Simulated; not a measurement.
Species: Ra. Configuration: [Rn] 7s2.

Calculated with a radial shooting solver on a logarithmic mesh with Libxc functionals: non-relativistic Kohn-Sham, PBEsol, spin-polarised, spherical densities, point nucleus; relativity is left out, which matters for an element this heavy.

Energy parts (eV):
total: -628398.60
kinetic: 628252.68
electron-nucleus: -1491897.93
Hartree: 246137.48
exchange-correlation: -10890.83

Orbitals (lengths in bohr, moments of r in powers of bohr; <r^-3> diverges for s and p1/2; r(max) is where P^2 peaks):
orbital,occ.,eigenvalue (eV),<r^-3>,r(max),<1/r>
1s,2,-91536.88,-,0.01141,87.43
2s,2,-15707.74,-,0.06184,20.69
2p,6,-15171.87,24470,0.04788,20.73
3s,2,-3882.082,-,0.1677,8.106
3p,6,-3622.556,5477,0.1573,8.069
3d,10,-3137.438,990.9,0.1228,8.015
4s,2,-940.2148,-,0.3682,3.631
4p,6,-822.7346,1376,0.3654,3.552
4d,10,-604.3552,226.2,0.3539,3.393
4f,14,-304.0149,55.90,0.3042,3.131
5s,2,-194.3545,-,0.7724,1.641
5p,6,-150.9689,303.9,0.8012,1.547
5d,10,-76.6821,39.66,0.8784,1.332
6s,2,-28.5141,-,1.705,0.6835
6p,6,-17.2050,44.96,1.894,0.5956
7s,2,-3.0074,-,4.566,0.2372

The highest occupied level is 7s at -3.007 eV. Virial ratio -V/T = 2.00023. The density falls to 0.001 e/bohr^3 at r = 5.72 bohr. Summed over all electrons, <r^2> = 123.1 bohr^2, which gives a Langevin (diamagnetic) susceptibility term of -97.5 x 10^-6 cm^3/mol.

Timing: the run behind this took 0.33 s of wall time on one thread (processor not recorded).
